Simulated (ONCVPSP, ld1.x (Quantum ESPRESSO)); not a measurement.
## Pseudopotentials across the periodic table

Generated with ld1.x 7.5 (TM, RRKJ, ultrasoft, PAW), atompaw 4.2 or ONCVPSP 4.0.1. The cutoff is in Ry: for ld1.x and atompaw files where the sum of valence levels is converged to 10 mRy in a Bessel basis, for ONCV files where the hardest occupied wave has 1 mHa per electron of residual kinetic energy. The error is the largest all-electron minus pseudo excitation energy over each file’s own test configurations (ionisations up to +4, promotions, holes and added fractions of an electron), all of which were solved. The labels leave out finer settings (local radius, basis sizes, second energies), which also bear on the numbers. Spin-polarised tests are not counted. The rows are a selection from randomly drawn settings: files with unsolved tests, undetermined cutoffs or missed reference levels are left out.

```tsv
element	potential	cutoff (Ry)	largest error (meV)	bound ghosts
Li	ONCV, PBE, fully relativistic, rc 1.10/1.05/1.15 (spd), local smoothed, core correction no, reference 1s2 2s1, qcut 10.2/7.3/8.1, projectors 2/2/2	79	+841	none
Zn	ONCV, PBE, scalar-relativistic, rc 1.15/1.00/1.25/1.15 (spdf), local smoothed, core correction yes, reference 3s2 3p6 3d10 4s2, qcut 10.5/14.2/10.8/10.2, projectors 2/2/2/2	119	+4.1	none
Br	ONCV, PBEsol, scalar-relativistic, rc 1.35/1.70/1.05 (spd), local smoothed, core correction yes, reference 3d10 4s1.75 4p5.25, qcut 4/4.5/17.1, projectors 1/2/2	232	-302	none
Br	ONCV, LDA (Perdew-Wang 92), fully relativistic, rc 1.05/1.00/0.90/0.90 (spdf), local smoothed, core correction yes, reference 3s2 3p6 3d10 4s2 4p5, qcut 12.4/14.9/17.2/11.7, projectors 2/2/3/2	251	+202	none
Cs	ONCV, LDA (Perdew-Wang 92), scalar-relativistic, rc 3.20/2.95/2.65 (spd), local smoothed, core correction no, reference 5s2 5p6 6s1, qcut 3.5/5.5/4.3, projectors 2/2/3	16	-256	none
Po	TM, LDA (PZ), scalar-relativistic, rc 2.48/3.32/2.56 (spd), local p, core correction no, reference 6s1.75 6p4.25	18	+141	none
```

(1) Fill in the row for Tc: ONCV, PBE, scalar-relativistic, rc 1.80/1.70/1.70 (spd), local d, core correction yes, reference 4s2 4p6 4d5 5s2, qcut 6/8.5/10.1, projectors 2/2/0.

Results:

(1) cutoff 49 Ry, largest error -9.9 meV, bound ghosts: none.

Timing: 7 timed runs behind this took 2.4 to 8.6 s of wall time each (median 3.5 s), on one thread (processor not recorded).
